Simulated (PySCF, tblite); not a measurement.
Isomers of C4H5FO3Si. Level: GFN2-xTB in tblite, geometry and Hessian alike; calculated harmonic values, unscaled, isolated species. The method is semi-empirical: single wavenumbers can be off by several per cent or more. Modes of hydrogen on silicon can be 10 to 20 % off. One conformer each.

Electronic energies: PBE0/pcSseg-1 single points on the GFN2-xTB geometries (PySCF, gas phase).

```tsv
SMILES	electronic energy, lowest = 0 (kcal/mol)
O=C1OCOC=C1[SiH2]F	0.0
O=CO[C@@H]1C=C(F)[SiH2]O1	28.2
O=C/C=C(/F)[SiH2]OC=O	29.9
O=CC1=C(O[SiH2]O)[C@@H]1F	40.7
```

How do GFN2-xTB zero-point energies change the relative energies?

| SMILES | ZPE (kcal/mol) | of it from modes above 1550 cm⁻¹ | electronic (kcal/mol) | with ZPE, lowest = 0 (kcal/mol) | lowest mode (cm⁻¹) | rings |
| --- | --- | --- | --- | --- | --- | --- |
| O=C1OCOC=C1[SiH2]F | 53.9 | 24.3 | 0.0 | 0.0 | 56 | 1 |
| O=CO[C@@H]1C=C(F)[SiH2]O1 | 53.3 | 24.2 | 28.2 | 27.7 | 27 | 1 |
| O=C/C=C(/F)[SiH2]OC=O | 52.1 | 26.4 | 29.9 | 28.2 | 55 | 0 |
| O=CC1=C(O[SiH2]O)[C@@H]1F | 51.6 | 24.2 | 40.7 | 38.4 | 50 | 1 |

The zero-point energies span 2.3 kcal/mol, from `O=CC1=C(O[SiH2]O)[C@@H]1F` to `O=C1OCOC=C1[SiH2]F`. The order is unchanged.

And how do the electronic energies of GFN2-xTB itself compare?

`O=C1OCOC=C1[SiH2]F` 0.0; `O=CO[C@@H]1C=C(F)[SiH2]O1` 23.8; `O=C/C=C(/F)[SiH2]OC=O` 37.5; `O=CC1=C(O[SiH2]O)[C@@H]1F` 28.2 kcal/mol, lowest = 0. Against the energies above, taken from the same isomer `O=C1OCOC=C1[SiH2]F`, the largest difference is 12.5 kcal/mol.

What do entropy and thermal enthalpy add at 298.15 K and 1 bar (rigid rotor, harmonic oscillator, one conformer each)?

| SMILES | point group | symmetry number | S (cal/(mol K)) | H − H(0) (kcal/mol) | ZPE + H − H(0) − TS (kcal/mol) |
| --- | --- | --- | --- | --- | --- |
| O=C1OCOC=C1[SiH2]F | C1 | 1 | 95.6 | 6.39 | 31.8 |
| O=CO[C@@H]1C=C(F)[SiH2]O1 | C1 | 1 | 96.0 | 6.33 | 31.0 |
| O=C/C=C(/F)[SiH2]OC=O | C1 | 1 | 99.6 | 7.02 | 29.4 |
| O=CC1=C(O[SiH2]O)[C@@H]1F | C1 | 1 | 98.1 | 6.77 | 29.2 |

Wall times with 14 atoms in the input: PBE0/pcSseg-1 NMR shielding in PySCF (4 runs), 42 to 53 s each. They ran on one thread of Arm Neoverse N1 or Arm Neoverse V1. Each time covers all that its run computed. The hosts were shared with other jobs, which can slow a run.
